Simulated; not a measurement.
Program: an electronic-structure code.

Input file:

```yaml
crystal:
  periodic: [false, false, false]
  atoms:
    - { symbol: Si, position_ang: [-0.1908, -0.0323, 1.3421] }
    - { symbol: Si, position_ang: [0.0567, 2.1535, -0.0224] }
    - { symbol: "N", position_ang: [-0.1241, -0.6513, -0.2457] }
    - { symbol: C, position_ang: [0.071, -1.9262, -0.8599] }
    - { symbol: H, position_ang: [0.0854, 0.4875, -0.8974] }
    - { symbol: F, position_ang: [0.9278, -0.5596, 2.3756] }
    - { symbol: F, position_ang: [-1.4509, -0.5811, 2.1786] }
    - { symbol: H, position_ang: [0.2427, 3.2982, 0.8775] }
    - { symbol: H, position_ang: [1.2158, 2.2291, -0.9357] }
    - { symbol: H, position_ang: [-1.1736, 2.4051, -0.7812] }
    - { symbol: H, position_ang: [-0.5321, -2.02, -1.7665] }
    - { symbol: H, position_ang: [-0.2513, -2.6926, -0.1544] }
    - { symbol: H, position_ang: [1.1233, -2.1102, -1.1106] }
magnetization:
  spin_polarized: true
basis:
  gaussian: { orbitals: STO-3G }
hamiltonian:
  xc: r2scan
  dispersion: d4
md:
  timestep: 0.5
  n_steps: 25
  ensemble: nve
  temperature: 1000.0
  initial_velocities: maxwell_boltzmann
  seed: 825122
  dt: 0.5
```

Run as:

```bash
$ dft run input.yaml --threads 1 --pin off --max-ram 2048MiB --backend cpu --events-out ev --progress --plain --runs-dir out
```

What does the program answer?

The input was rejected before any iteration.

```
Error: YAML parse error: error: line 31 column 3: unknown field `dt`, expected one of timestep, n_steps, ensemble, temperature, temperature_schedule, friction, pressure, stress_2d, fix_cell, beads, quantum_up_to, nose_hoover, initial_velocities, initial_site_velocities, seed, constraints, density_extrapolation, masses
  --> <input>:31:3
   |
29 |   initial_velocities: maxwell_boltzmann
30 |   seed: 825122
31 |   dt: 0.5
   |   ^ unknown field `dt`, expected one of timestep, n_steps, ensemble, temperature, temperature_schedule, friction, pressure, stress_2d, fix_cell, beads, quantum_up_to, nose_hoover, initial_velocities, initial_site_velocities, seed, constraints, density_extrapolation, masses
```

Timing: the r2SCAN-D4/STO-3G dynamics run behind this (13 atoms in its input) lasted 0.01 s of wall time on one thread of Intel Xeon 6975P-C (Granite Rapids). The host was shared, so the time is rough. The program was a development build.
